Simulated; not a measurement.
Results of a calculation; reference values are marked as such.
Rg, configuration [Rn] 5f14 6d8 7s1 6f2 (a chosen configuration; the ground configuration is not known).

Level of theory: scalar-relativistic Kohn-Sham, SCAN, spin-polarised, spherical densities, finite nucleus; open shells are filled with parallel spins first (spin-orbit coupling, left out, can overturn this in heavy ions); meta-GGA in the generalised Kohn-Sham scheme; Fermi nuclear charge, rms radius 6.05 fm (estimated from 0.836 A^(1/3) + 0.57 fm) (a radial shooting solver on a logarithmic mesh with Libxc functionals).

Energy parts (eV):
| part | energy |
|---|---|
| total | -1245928.80 |
| kinetic | 1635953.27 |
| electron-nucleus | -3307350.02 |
| Hartree | 443732.95 |
| exchange-correlation | -18264.99 |

Orbitals (lengths in bohr, moments of r in powers of bohr; r(max) is where P^2 peaks; r(90%) holds 90 % of the orbital's charge):
orbital  occ.  eigenvalue (eV)    r(max)      <r^2>       <r>  r(90%)
1s up       1        -187676.5  0.005400  0.0001452  0.009980  0.0190
1s down     1        -187676.5  0.005400  0.0001452  0.009980  0.0190
2s up       1        -38087.34   0.03490   0.002112   0.04188  0.0663
2s down     1        -38087.27   0.03490   0.002112   0.04188  0.0663
2p up       3        -28804.31   0.03223   0.002180   0.04204  0.0692
2p down     3        -28804.24   0.03223   0.002180   0.04204  0.0692
3s up       1        -10206.36    0.1009    0.01373    0.1093   0.161
3s down     1        -10206.33    0.1009    0.01373    0.1093   0.161
3p up       3        -7721.151    0.1091    0.01638    0.1186   0.178
3p down     3        -7721.114    0.1091    0.01638    0.1186   0.178
3d up       5        -6177.773   0.09054    0.01401    0.1095   0.169
3d down     5        -6177.708   0.09054    0.01401    0.1095   0.169
4s up       1        -2915.090    0.2238    0.06140    0.2332   0.333
4s down     1        -2914.991    0.2239    0.06140    0.2332   0.333
4p up       3        -2109.634    0.2495    0.07728    0.2609   0.376
4p down     3        -2109.560    0.2496    0.07728    0.2609   0.376
4d up       5        -1519.654    0.2524    0.08351    0.2696   0.397
4d down     5        -1519.558    0.2524    0.08351    0.2696   0.397
4f up       7        -968.9379    0.2133    0.07584    0.2565   0.390
4f down     7        -968.8330    0.2133    0.07583    0.2565   0.390
5s up       1        -756.3240    0.4471     0.2388    0.4623   0.649
5s down     1        -756.1196    0.4471     0.2388    0.4623   0.649
5p up       3        -490.5204    0.5112     0.3180    0.5326   0.753
5p down     3        -490.3793    0.5113     0.3180    0.5326   0.753
5d up       5        -276.3361    0.5618     0.4095    0.6015   0.866
5d down     5        -276.1728    0.5619     0.4091    0.6013   0.865
5f up       7         -80.4564    0.6243     0.6203    0.7294    1.10
5f down     7         -80.1163    0.6241     0.6164    0.7275    1.10
6s up       1        -142.2027    0.8941      1.018    0.9557    1.35
6s down     1        -141.2071    0.8934      1.011    0.9528    1.34
6p up       3         -73.3432     1.086      1.604     1.198    1.71
6p down     3         -71.8526     1.083      1.597     1.195    1.70
6d up       5         -22.1362     1.411      3.279     1.692    2.52
6d down     3         -20.4334     1.411      3.252     1.685    2.51
6f up       2          -0.5916     8.964      126.3     10.47    15.9
7s up       1         -21.4338     2.059      5.874     2.294    3.27

The highest occupied level is 6f up at -0.592 eV. The spin density at the nucleus is 1850 e/bohr^3 (1s 5, 2s 1, 3s 5, 4s 13, 5s 11, 6s -121, 7s 1936). The density falls to 0.001 e/bohr^3 at r = 3.93 bohr.

Empty levels of this run are not shown, since the potential may be unsettled where no density lies.

Cost: the calculation behind this took 0.37 s (wall time) on one thread (processor not recorded).
